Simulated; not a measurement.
`[F][Sb]([F])[Cl]` + `O[SiH](F)C[SiH3]` → `[OH][Sb]([F])[F]` + `F[SiH](Cl)C[SiH3]`  (redistribution)

Isolated molecules relaxed with PBE0-D4/def2-TZVP; ΔE leaves out vibrations. CBS: MP2 limit from def2 TZ/QZ plus the TZ coupled-cluster correction, frozen cores. Functionals use def2-TZVPP. Elements past krypton have def2 core potentials. For Sb outer-core shells are correlated without core-valence functions, which leaves a few kJ/mol of doubt a bond. One conformer a species, not always the lowest.

Task: Is it downhill or uphill in electronic energy at CCSD(T)/CBS, and by how much? (Best estimate.)

Result: The calculation gave: Uphill: ΔE = +0.39 eV.

Task: What do these levels give: r2SCAN-D4, PBE0-D4, B2PLYP, PBE, HF/def2-TZVPP, SCS-MP2/def2-TZVPP, CCSD/def2-TZVPP, CCSD(T)/def2-TZVPP, HF/def2-QZVPP, SCS-MP2/def2-QZVPP, HF/CBS(def2), MP2/CBS(def2)? (Estimate.)

Result: The calculation gave: r2SCAN-D4 0.41, PBE0-D4 0.41, B2PLYP 0.41, PBE 0.40, HF/def2-TZVPP 0.47, SCS-MP2/def2-TZVPP 0.36, CCSD/def2-TZVPP 0.38, CCSD(T)/def2-TZVPP 0.37, HF/def2-QZVPP 0.48, SCS-MP2/def2-QZVPP 0.38, HF/CBS(def2) 0.49, MP2/CBS(def2) 0.38 eV.

Largest T1 diagnostic among the species: 0.015.

In def2-TZVPP, CCSD(T) changes the Hartree–Fock value by −0.10 eV (the triples alone add −0.01 eV) and MP2 changes it by −0.12 eV.

Wall times of runs on species here (4 to 12 atoms): PBE0-D4/def2-TZVPP single point (4 runs), 1.4 to 5.5 s each; MP2/def2-QZVPP single point (4 runs), 5.5 to 50 s each; PBE0-D4/def2-TZVP relaxation (4 runs), 11 to 72 s each; CCSD(T)/def2-TZVPP single point (4 runs), 10 s to 4.8 min each. They ran on 2 to 4 threads of Arm Neoverse V1 (where recorded). Some hosts were shared, so the times are rough. The program was a development build.
